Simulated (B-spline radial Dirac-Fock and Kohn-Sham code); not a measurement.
## Scattering functions of Db³²⁺

System: dubnium as Db³²⁺ in the configuration [Xe] 4f14 5d5 (predicted ground configuration).

Input file task.json (cfg lists n, l and occupation; rrms is the nuclear radius in fm):

```json
{"items": [{
  "Z": 105,
  "q": 32,
  "cfg": [[1, 0, 2], [2, 0, 2], [2, 1, 6], [3, 0, 2], [3, 1, 6], [3, 2, 10], [4, 0, 2], [4, 1, 6], [4, 2, 10], [4, 3, 14], [5, 0, 2], [5, 1, 6], [5, 2, 5]],
  "A": 268,
  "rrms": 5.9599,
  "do": ["scatter"],
  "s": [0.0, 0.05, 0.1, 0.15, 0.2, 0.25, 0.3, 0.35, 0.4, 0.45, 0.5, 0.6, 0.7, 0.8, 0.9, 1.0, 1.1, 1.2, 1.4, 1.6, 1.8, 2.0, 2.5, 3.0, 3.5, 4.0, 5.0, 6.0],
  "pz": [0, 0.1, 0.2, 0.3, 0.4, 0.5, 0.6, 0.8, 1.0, 1.2, 1.4, 1.6, 1.8, 2.0, 2.5, 3.0, 4.0, 5.0, 7.0, 10.0, 15.0, 20.0, 30.0, 40.0, 60.0, 100.0],
  "hv_scatter": [1000, 8047.8, 17479.3, 20000, 50000, 200000, 500000, 1000000]
}]}
```

Command: `python xray_run.py task.json out`

Level of theory: Dirac-Fock densities; an atomic code on a B-spline grid. f₀ is the Fourier transform of the spherical electron density, S the Waller-Hartree incoherent function, and s = sin θ/λ. The electron scattering factor follows from the Mott-Bethe formula f_e = 0.023934 Å⁻¹·(Z − f₀)/s².

```tsv
s (Å⁻¹)	f₀	S	f_e (Å)
0	73.000	0.000	–
0.05	72.858	0.117	307.712
0.1	72.436	0.461	77.938
0.15	71.743	1.020	35.377
0.2	70.794	1.770	20.467
0.25	69.610	2.682	13.552
0.3	68.215	3.726	9.782
0.35	66.637	4.869	7.495
0.4	64.906	6.081	5.998
0.45	63.054	7.335	4.958
0.5	61.112	8.610	4.202
0.6	57.076	11.159	3.186
0.7	53.015	13.653	2.539
0.8	49.098	16.066	2.091
0.9	45.435	18.395	1.760
1	42.087	20.632	1.506
1.1	39.068	22.765	1.304
1.2	36.362	24.775	1.141
1.4	31.748	28.389	0.894
1.6	27.947	31.498	0.720
1.8	24.739	34.234	0.593
2	22.018	36.729	0.497
2.5	17.098	42.314	0.337
3	14.279	47.160	0.241
3.5	12.510	51.205	0.181
4	11.048	54.395	0.141
5	8.391	58.841	0.092
6	6.473	61.855	0.066
```

f₀ starts at the number of electrons, 73, and has fallen to half at s ≈ 1.19 Å⁻¹. The sum of ⟨r²⟩ over the electrons is 7.709 bohr². For an ion f_e diverges as s goes to zero, because of the net charge.

Values without a named source are computed, but for edge energies of neutral atoms, which are taken from tables.
